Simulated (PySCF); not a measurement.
Chain-length series, carbosilane methoxy/cyano (end groups after the name). All species are isolated molecules in the gas phase. One relaxed conformer stands for each flexible species; it need not be the lowest. Strings in code marks are SMILES.

Calculation: PBE-D3(BJ)/def2-TZVP // B3LYP-D3(BJ)/def2-SVP in PySCF 2.14.0. 

```csv
species,LUMO (eV),HOMO (eV)
n = 1 (`O([SiH2]CC#N)C`),-0.89,…
n = 2 (`[SiH2](OC)C[SiH2]CC#N`),-1.00,-6.76
n = 3 (`CO[SiH2]C[SiH2]C[SiH2]CC#N`),-0.90,-6.63
```

Q: What belongs in the gaps?

A: 
- n = 1 (`O([SiH2]CC#N)C`), HOMO (eV): -7.04
